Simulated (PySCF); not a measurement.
## Spin states and ions at one geometry of Pb(CCH)2

PySCF 2.14.0, RKS r2SCAN, Pb def2-SVP with ECP60, C def2-SVP, H def2-SVP; non-relativistic Hamiltonian with scalar-relativistic core potentials where named; density fitting; no spin-orbit coupling; singlets restricted, open shells unrestricted. The geometry is relaxed for charge 0, singlet, vacuum:

```xyz
7

Pb    0.0000    0.0000   -0.9041
C     1.6433    0.0000    0.6330
C     2.6509    0.0000    1.3359
H     3.5153    0.0000    1.9780
C    -1.6433    0.0000    0.6330
C    -2.6509    0.0000    1.3359
H    -3.5153    0.0000    1.9780
```

Energies count from the relaxed state; an electron taken off or put on is at rest in vacuum. Charges and spins are Mulliken's.

```tsv
state	energy (eV)	spin squared	charge on Pb1 (e)	spin on Pb1 (e)	dipole about the centre of mass (D)
charge 0, singlet, vacuum	0.00	0.00	0.65	0.00	1.79
charge +1, doublet, vacuum	9.04	0.76	0.99	0.12	2.33
charge -1, doublet, vacuum	-1.29	0.76	-0.09	0.95	3.31
```

Question: What does the state charge 0, triplet, vacuum give?

Answer: energy (eV) 2.61, spin squared 2.01, charge on Pb1 (e) 0.36, spin on Pb1 (e) 1.26, dipole about the centre of mass (D) 0.69.

With an electron taken off (doublet) the charges change, summed by element, by Pb +0.34 e, C +0.49 e, H +0.16 e. The vertical ionisation energy is 9.04 eV, against −ε(HOMO) = 6.51 eV of the relaxed state. The level lies 2.5 eV too high, as is usual for semilocal functionals and global hybrids, which keep a self-interaction error.

With an electron put on (doublet) the charges change, summed by element, by Pb -0.74 e, C -0.11 e, H -0.15 e. The vertical electron affinity is 1.29 eV, against −ε(LUMO) = 3.47 eV of the relaxed state. The basis has no diffuse functions, which an added electron needs. The added electron's level lies above zero.

Open shells may have lower solutions than those found.

No frequency check is given that shows the relaxed geometry to be a minimum.

Run times: 5 timed runs behind this (inputs of 7 atoms) needed 14 s to 2.9 min of wall time each (median 52 s), on 2 threads of AMD EPYC (Zen 3). The hosts were shared with other jobs.
